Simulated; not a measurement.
Reaction (formal exchange of groups at the Si–H bond): `F[SiH2]O[SiH3]` + `CCCCF` → `F[SiH](F)O[SiH3]` + `CCCC`

Gas-phase electronic energies from the program, PBE0-D4/def2-TZVP geometries. CCSD(T)/CBS is the MP2 limit (def2-TZVPP, def2-QZVPP) plus CCSD(T) − MP2 in def2-TZVPP, frozen cores. Functionals use def2-TZVPP. B3LYP here is the variant with VWN-RPA as its local correlation; programs differ in this. HSE06 is defined as in plane-wave codes. Each species was taken in one conformer, which may not be the lowest.

`F[SiH2]O[SiH3]`:

```xyz
9

F     0.986    1.767    1.378
Si    1.284    0.890    0.081
O    -0.085    0.200   -0.432
Si   -1.289   -0.886   -0.182
H     1.779    1.798   -0.972
H     2.269   -0.142    0.473
H    -1.769   -1.353   -1.505
H    -2.399   -0.235    0.556
H    -0.776   -2.039    0.603
```

`CCCCF`:

Cartesian coordinates in Å:
```
C -0.141 1.692 0.955
C -0.279 0.205 0.680
C 0.323 -0.202 -0.655
C 0.179 -1.670 -0.959
F -1.161 -2.012 -1.069
H 0.909 1.997 0.970
H -0.645 2.282 0.185
H -0.579 1.963 1.918
H -1.335 -0.080 0.696
H 0.205 -0.366 1.481
H -0.138 0.373 -1.466
H 1.393 0.038 -0.672
H 0.606 -2.287 -0.160
H 0.662 -1.933 -1.905
```

`F[SiH](F)O[SiH3]`:

```xyz
9

F     0.540    1.527   -1.818
Si    0.820    0.049   -1.330
F     2.305    0.026   -0.784
O    -0.199   -0.345   -0.162
Si   -0.888   -0.137    1.317
H     0.704   -0.870   -2.463
H    -1.903   -1.201    1.492
H    -1.531    1.198    1.380
H     0.153   -0.246    2.368
```

`CCCC`:

Cartesian coordinates in Å:
```
C -0.120 -1.922 0.284
C 0.429 -0.593 -0.205
C -0.429 0.593 0.204
C 0.121 1.922 -0.283
H -1.124 -2.103 -0.112
H 0.513 -2.758 -0.023
H -0.189 -1.942 1.375
H 0.519 -0.611 -1.298
H 1.446 -0.450 0.179
H -0.521 0.610 1.296
H -1.446 0.451 -0.181
H 0.193 1.942 -1.374
H 1.123 2.103 0.115
H -0.513 2.758 0.023
```

Problem. Is it downhill or uphill in electronic energy at CCSD(T)/CBS, and by how much? (Estimate.)

Solution. The calculation gave: Downhill: ΔE = -244.6 kJ/mol.

Problem. What do these levels give: PBE-D4, PBE0-D4, HSE06-D4, BLYP, PBE0, B3LYP, HSE06, HF/def2-SVP, MP2/def2-TZVPP, HF/def2-QZVPP, MP2/def2-QZVPP, CCSD/CBS(def2)? (An estimate is asked.)

Solution. The program gave: PBE-D4 -226.8, PBE0-D4 -233.4, HSE06-D4 -233.2, BLYP -227.6, PBE0 -232.6, B3LYP -233.5, HSE06 -232.4, HF/def2-SVP -215.0, MP2/def2-TZVPP -250.6, HF/def2-QZVPP -242.4, MP2/def2-QZVPP -253.4, CCSD/CBS(def2) -245.7 kJ/mol.

Problem. What do rigid-rotor, harmonic-oscillator terms from PBE0-D4/def2-TZVP frequencies (298.15 K, 1 bar) make of the CCSD(T)/CBS value? (An estimate is asked.)

Solution. The program gave: ΔZPE = +4.5 kJ/mol, ΔH = -239.6 kJ/mol, ΔS = 0 J/(mol·K), ΔG = -239.5 kJ/mol. Modes under 50 cm⁻¹ make the entropy rough.

Largest T1 diagnostic among the species: 0.012.

From PBE to PBE0 (25 % exact exchange), in def2-TZVPP and without D4, ΔE moves by −6.8 kJ/mol. Leaving LDA and LC-ωPBE aside and taking each functional with its dispersion term where it has one, the values, not all of them listed here, spread over 16.8 kJ/mol, from r2SCAN0-D4 to PBE-D4. LDA lies −3.4 kJ/mol from PBE without D4. At CCSD(T), def2-SVP lies +26.4 kJ/mol from the extrapolated value and def2-TZVPP +3.5 kJ/mol.

Wall times of runs on species here (9 to 14 atoms): LC-wPBE/def2-TZVPP single point (3 runs), 2.5 to 3.1 s each; PBE-D4/def2-TZVPP single point (4 runs), 3.1 to 4 s each; CCSD(T)/def2-SVP single point (4 runs), 3.5 to 10 s each; r2SCAN0-D4/def2-TZVPP single point (4 runs), 4.8 to 6 s each; PBE0-D4/def2-TZVP relaxation (4 runs), 18 to 56 s each; PBE0-D4/def2-TZVP vibrational analysis (4 runs), 2.1 to 3.5 min each. They ran on 2 to 4 threads of Arm Neoverse V1 or Intel Xeon Platinum 8375C (where recorded). Some hosts were shared, and the program was a development build.
